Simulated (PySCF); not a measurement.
CH3FO3Si, SMILES O=CO[Si@@H](O)F. Heavy atoms are numbered as in [O:1]=[CH:2][O:3][Si@@H:4]([OH:5])[F:6]. Hydrogens are named by the atom that carries them.

The structure is a stationary point at PBE0-D3(BJ)/def2-SVP. The structure was generated by enumeration; whether it is a known compound was not checked. The values are those of a single conformer.

Level of theory: PBE/def2-TZVP run with PySCF.

Atomic charges (e), one atom of each kind:

```json
[
 {"atom": "O1", "IAO": "-0.42", "Löwdin": "0.11", "Mulliken": "-0.30", "meta-Löwdin": "-0.41"},
 {"atom": "C2 (CH)", "IAO": "0.39", "Löwdin": "-0.48", "Mulliken": "0.20", "meta-Löwdin": "0.40"},
 {"atom": "O3", "IAO": "-0.55", "Löwdin": "0.18", "Mulliken": "-0.24", "meta-Löwdin": "-0.52"},
 {"atom": "Si4 (SiH)", "IAO": "1.50", "Löwdin": "-0.04", "Mulliken": "0.64", "meta-Löwdin": "1.36"},
 {"atom": "O5 (OH)", "IAO": "-0.77", "Löwdin": "-0.07", "Mulliken": "-0.44", "meta-Löwdin": "-0.72"},
 {"atom": "F6", "IAO": "-0.51", "Löwdin": "0.04", "Mulliken": "-0.26", "meta-Löwdin": "-0.47"},
 {"atom": "H on C2", "IAO": "0.14", "Löwdin": "0.12", "Mulliken": "0.11", "meta-Löwdin": "0.11"},
 {"atom": "H on Si4", "IAO": "-0.14", "Löwdin": "-0.03", "Mulliken": "-0.02", "meta-Löwdin": "-0.10"},
 {"atom": "H on O5", "IAO": "0.37", "Löwdin": "0.18", "Mulliken": "0.33", "meta-Löwdin": "0.36"}
]
```

Computed Mayer and Wiberg (Löwdin basis) orders of the bonds:
```csv
bond,Mayer,Wiberg
O1–C2,1.98,2.74
C2–O3,1.20,1.82
O3–Si4,0.98,1.30
Si4–O5,1.34,1.79
Si4–F6,1.18,1.75
```
